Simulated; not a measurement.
Results of a calculation; reference values are marked as such.
Rn I, configuration [Rn] (the NIST ground configuration). Level of theory: scalar-relativistic Kohn-Sham, BLYP, spin-polarised, spherical densities, finite nucleus; Fermi nuclear charge, rms radius 5.6915 fm (a radial shooting solver on a logarithmic mesh with Libxc functionals).

Normalised radial functions P(r) = r R(r), r in bohr:

```
   r/bohr * 5p, o 6s, + 6p (the largest magnitude, 1.25, reaches the edge; | marks zero, & curves that meet)
 0.001965                             & o
   0.0031                             +*o
 0.004892                             +*o
 0.007656                             |+&
  0.01208                             |&  *
  0.01906                             o +   *
  0.03007                          o  | +     *
  0.04744                          o  | +   *
  0.07485                          * +|o
   0.1181                  *       +  |    o
   0.1863                            o&
    0.294                      o      |    +          *
   0.4638                           *+|    o
   0.7318  *                  +       |       o
    1.145           *      o          |  +
    1.807           o             *   |              +
    2.851                     o       *            +
    4.499                            o*    +
    7.098                             &+
```

5p: eigenvalue -127.56 eV, 3 radial nodes at r = 0.0652, 0.187, 0.450 bohr, <r> = 0.871 bohr, 90 % of the charge inside 1.25 bohr. 6s: eigenvalue -21.719 eV, 5 radial nodes at r = 0.0173, 0.0702, 0.181, 0.402, 0.905 bohr, <r> = 1.86 bohr, 90 % of the charge inside 2.69 bohr. 6p: eigenvalue -7.543 eV, 4 radial nodes at r = 0.0650, 0.186, 0.436, 1.04 bohr, <r> = 2.49 bohr, 90 % of the charge inside 3.73 bohr.

The calculation behind this took 0.29 s on one thread (processor not recorded).
